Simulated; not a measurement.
`[CH3][GeH]([CH3])[SiH3]` + `C#CO` → `C#CO[SiH3]` + `[CH3][GeH2][CH3]`  (cleavage of the Si–Ge bond)

Gas-phase electronic energies from the program, PBE0-D4/def2-TZVP geometries. CCSD(T)/CBS adds triple-zeta CCSD(T) − MP2 to the extrapolated MP2 energy (def2 sets, frozen cores). This one scheme is used for every species. Functionals use def2-TZVPP. B3LYP here is the variant with VWN-RPA as its local correlation; programs differ in this. For Ge outer-core shells are correlated without core-valence functions, which leaves a few kJ/mol of doubt a bond. Scalar relativity is left out up to krypton. Each species was taken in one conformer, which may not be the lowest.

```tsv
level	ΔE (kJ/mol)	difference from CCSD(T)/CBS
PBE0-D4	-58.7	15.8
B3LYP-D4	-74.1	0.4
ωB97M-V	-74.8	-0.3
B2PLYP	-80.7	-6.2
MP2/def2-TZVPP	-80.1	-5.6
CCSD/def2-TZVPP	-77.1	-2.6
CCSD(T)/def2-TZVPP	-74.1	0.4
HF/def2-QZVPP	-102.6	-28.1
MP2/def2-QZVPP	-81.2	-6.7
SCS-MP2/def2-QZVPP	-86.5	-12.0
CCSD(T)/CBS	-74.5	0
```

Largest T1 diagnostic among the species: 0.013.

The D4 term adds +4.0 kJ/mol with B3LYP and +2.5 kJ/mol with PBE0; it sums over pairs of atoms, weighted by their polarisabilities, and B3LYP, whose exchange is more repulsive, gets the larger term. From PBE to PBE0 (25 % exact exchange), in def2-TZVPP and without D4, ΔE moves by −5.8 kJ/mol. In def2-TZVPP, CCSD(T) changes the Hartree–Fock value by +25.8 kJ/mol (the triples alone add +3.0 kJ/mol) and MP2 changes it by +19.9 kJ/mol.

CCSD(T)/CBS has its own doubt, a few kJ/mol and more with outer-core shells, so smaller differences from it don't rank the levels.

Wall-clock times of runs on species here (5 to 14 atoms): PBE0-D4/def2-TZVPP single point (4 runs), 0.45 to 5.5 s each on 2 to 4 threads, plus one NVIDIA H100 GPU for one of the runs; PBE0-D4/def2-TZVP vibrational analysis (3 runs), 10 s to 4.2 min each on 2 to 4 threads. They ran on AMD EPYC 7R13 or Arm Neoverse V2 (where recorded). Some hosts and some GPUs were shared, so the times are rough. The program was a development build.
